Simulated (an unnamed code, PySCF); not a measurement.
Energy difference 4 R1 → 3 P1, each structure at its B3LYP-D3(BJ)/def2-SVP stationary point, reached from a drawn start (curvature not checked).
R1, C6H6 (SMILES c1ccccc1) (charge 0, multiplicity 1):
```xyz
12

C      0.00000     1.39825     0.00000
C      1.21092     0.69913     0.00000
C      1.21092    -0.69913     0.00000
C      0.00000    -1.39825     0.00000
C     -1.21092    -0.69913     0.00000
C     -1.21092     0.69913     0.00000
H      0.00000     2.49113     0.00000
H      2.15738     1.24557     0.00000
H      2.15738    -1.24557     0.00000
H      0.00000    -2.49113     0.00000
H     -2.15738    -1.24557     0.00000
H     -2.15738     1.24557     0.00000
```
P1, C8H8 (SMILES C12C3C4C1C1C2C3C41) (charge 0, multiplicity 1):
```
atom    x (Å)    y (Å)    z (Å)
----  -------  -------  -------
C     -0.7594   0.9228  -0.6446
C     -1.1627   0.1821   0.6772
C      0.2718   0.4357   1.2570
C      0.6751   1.1764  -0.0647
C      1.1628  -0.1821  -0.6772
C     -0.2718  -0.4357  -1.2570
C     -0.6751  -1.1764   0.0648
C      0.7594  -0.9228   0.6446
H     -1.3734   1.6688  -1.1656
H     -2.1027   0.3293   1.2247
H      0.4915   0.7879   2.2732
H      1.2209   2.1274  -0.1171
H      2.1028  -0.3293  -1.2247
H     -0.4915  -0.7879  -2.2732
H     -1.2209  -2.1274   0.1171
H      1.3734  -1.6688   1.1656
```

P less R. No zero-point or thermal terms.

Frozen-core correlation throughout.

Run with the unnamed code (Gaussian basis) for Hartree–Fock, density functionals and correlated methods; PySCF for the D3/D4 terms. All values are computed, each at the level named.

PBE/def2-TZVPP gives 356.06 kcal/mol for the reaction energy.

Q: How do the other levels lie against it? Give each less PBE: PBE-D3(BJ)/def2-TZVPP, r2SCAN/def2-TZVPP, PBE0/def2-TZVPP, wB97M-V/def2-TZVPP, MP2/cc-pVQZ, CCSD(T)/cc-pVDZ.

A: PBE-D3(BJ)/def2-TZVPP -3.03; r2SCAN/def2-TZVPP 29.84; PBE0/def2-TZVPP -12.95; wB97M-V/def2-TZVPP -12.05; MP2/cc-pVQZ 9.64; CCSD(T)/cc-pVDZ -2.57 kcal/mol. 2 of 6 lie above PBE; the widest gap is to r2SCAN/def2-TZVPP.

The unnamed code is a first-principles code.
